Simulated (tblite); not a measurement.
Species: C5H12BN.
Atom-mapped SMILES: `[BH3-:1][N@@H+:2]1[CH2:3][C@H:4]2[CH2:5][C@@H:6]1[CH2:7]2` (hydrogens: H8, H9, H10 on B1; H11 on N2; H12, H13 on C3; H14 on C4; H15, H16 on C5; H17 on C6; H18, H19 on C7)

Computed with GFN2-xTB (tblite), gas phase: L-BFGS steps from a force-field or distance-geometry start until the largest atomic force falls under 0.01 eV/Å.

Step 30: E = -570.5966 eV
```
atom  x, y, z in Å  |  force x, y, z in eV/Å
B1      2.0994    0.2933   -0.6611   -0.014   0.015   0.016
N2      0.6746    0.5684    0.1144    0.020  -0.011   0.006
C3      0.3088   -0.4062    1.1732    0.023   0.018   0.002
C4     -1.1069   -0.7565    0.7170    0.028  -0.024   0.030
C5     -1.6561    0.6377    0.3726    0.006   0.003  -0.027
C6     -0.5541    0.5604   -0.6974    0.023   0.002   0.004
C7     -0.8695   -0.9370   -0.7906    0.009   0.002  -0.005
H8      2.1305    1.0746   -1.5638   -0.024  -0.017   0.014
H9      2.9463    0.5110    0.1535   -0.032  -0.015   0.016
H10     2.1043   -0.8425   -1.0238   -0.010   0.032  -0.026
H11     0.8108    1.4936    0.5085    0.012  -0.017  -0.011
H12     0.3441    0.0372    2.1700    0.002   0.003  -0.016
H13     0.9904   -1.2558    1.1350   -0.021   0.009  -0.003
H14    -1.6558   -1.4748    1.3154   -0.043  -0.014   0.014
H15    -2.6582    0.6144   -0.0447   -0.020   0.004   0.006
H16    -1.5870    1.4178    1.1317    0.038  -0.009  -0.031
H17    -0.4990    1.2140   -1.5623   -0.012  -0.015   0.009
H18    -0.0603   -1.5906   -1.1001    0.022   0.031   0.003
H19    -1.7724   -1.1498   -1.3548   -0.006   0.003   0.002
```

Step 31: E = -570.5971 eV
```
atom  x, y, z in Å  |  force x, y, z in eV/Å
B1      2.0987    0.2940   -0.6600    0.001   0.007   0.007
N2      0.6748    0.5689    0.1134    0.003  -0.006   0.005
C3      0.3096   -0.4046    1.1726    0.014   0.003   0.003
C4     -1.1055   -0.7565    0.7164    0.007  -0.012   0.043
C5     -1.6557    0.6373    0.3721    0.006   0.006  -0.027
C6     -0.5541    0.5593   -0.6981    0.010  -0.001  -0.009
C7     -0.8697   -0.9377   -0.7913    0.007  -0.008   0.021
H8      2.1347    1.0800   -1.5592   -0.022  -0.020   0.024
H9      2.9443    0.5031    0.1589   -0.035  -0.012   0.004
H10     2.1008   -0.8400   -1.0301   -0.010   0.040  -0.021
H11     0.8086    1.4946    0.5065    0.020  -0.009  -0.007
H12     0.3444    0.0382    2.1697    0.004   0.005  -0.020
H13     0.9902   -1.2542    1.1334   -0.003  -0.002   0.003
H14    -1.6539   -1.4730    1.3168   -0.049  -0.028   0.017
H15    -2.6589    0.6144   -0.0430   -0.011   0.002   0.003
H16    -1.5848    1.4177    1.1307    0.035  -0.007  -0.029
H17    -0.4995    1.2108   -1.5636   -0.010   0.007  -0.010
H18    -0.0600   -1.5915   -1.0988    0.020   0.028  -0.010
H19    -1.7738   -1.1516   -1.3538    0.011   0.007   0.004
```

Step 32: E = -570.5975 eV
```
atom  x, y, z in Å  |  force x, y, z in eV/Å
B1      2.0980    0.2948   -0.6589    0.011  -0.003  -0.003
N2      0.6751    0.5692    0.1124   -0.017   0.001   0.002
C3      0.3105   -0.4031    1.1720   -0.002  -0.015   0.005
C4     -1.1042   -0.7567    0.7167   -0.019   0.003   0.038
C5     -1.6553    0.6369    0.3713    0.005   0.003  -0.016
C6     -0.5538    0.5583   -0.6988   -0.007  -0.007  -0.018
C7     -0.8697   -0.9385   -0.7916    0.006  -0.017   0.040
H8      2.1381    1.0846   -1.5545   -0.018  -0.013   0.027
H9      2.9418    0.4957    0.1640   -0.031  -0.008  -0.003
H10     2.0974   -0.8369   -1.0364   -0.008   0.037  -0.017
H11     0.8070    1.4953    0.5046    0.025   0.002  -0.002
H12     0.3448    0.0392    2.1691    0.008   0.010  -0.015
H13     0.9899   -1.2529    1.1320    0.016  -0.014   0.009
H14    -1.6530   -1.4719    1.3184   -0.043  -0.029   0.012
H15    -2.6598    0.6145   -0.0414    0.003   0.000   0.000
H16    -1.5822    1.4175    1.1292    0.030   0.000  -0.023
H17    -0.5002    1.2080   -1.5649   -0.006   0.023  -0.024
H18    -0.0594   -1.5918   -1.0978    0.018   0.020  -0.019
H19    -1.7749   -1.1531   -1.3527    0.027   0.009   0.007
```

**Question.** Estimate the geometry and energy of step 33. (The exact step hangs on the optimiser's Hessian estimate; all steps are aligned on step 32, rigid shifts and turns removed.)

**Answer.** E = -570.5980 eV, largest force 0.052 eV/Å
```
atom  x, y, z in Å  |  force x, y, z in eV/Å
B1      2.0976    0.2957   -0.6575    0.013  -0.012  -0.011
N2      0.6750    0.5698    0.1110   -0.033   0.005  -0.002
C3      0.3116   -0.4014    1.1713   -0.020  -0.031   0.006
C4     -1.1030   -0.7569    0.7178   -0.042   0.015   0.018
C5     -1.6548    0.6365    0.3699    0.001  -0.004   0.003
C6     -0.5538    0.5568   -0.7001   -0.024  -0.012  -0.021
C7     -0.8699   -0.9399   -0.7909    0.005  -0.021   0.047
H8      2.1433    1.0910   -1.5475   -0.012  -0.001   0.026
H9      2.9385    0.4854    0.1707   -0.021  -0.003  -0.007
H10     2.0929   -0.8322   -1.0451   -0.005   0.025  -0.014
H11     0.8055    1.4964    0.5019    0.027   0.009   0.004
H12     0.3459    0.0409    2.1678    0.014   0.015  -0.005
H13     0.9902   -1.2513    1.1304    0.031  -0.023   0.015
H14    -1.6526   -1.4712    1.3209   -0.028  -0.019   0.002
H15    -2.6608    0.6141   -0.0397    0.017  -0.001  -0.003
H16    -1.5790    1.4173    1.1268    0.023   0.011  -0.014
H17    -0.5015    1.2050   -1.5671   -0.001   0.030  -0.030
H18    -0.0589   -1.5921   -1.0970    0.015   0.009  -0.024
H19    -1.7761   -1.1547   -1.3509    0.039   0.007   0.010
```

The energy changes by -0.0005 eV. The first-order estimate −F·Δx gives -0.0007 eV and the mean of the old and new forces, exact on a quadratic surface, -0.0005 eV. The step makes an angle of 77° with the force vector and moves no atom by more than 0.013 Å.

What follows is the cost of the whole relaxation. Time: 0.51 s. Hardware: an Arm Neoverse N1 with one thread, no GPU, shared host with 64 logical CPUs at a one-minute load of 21.
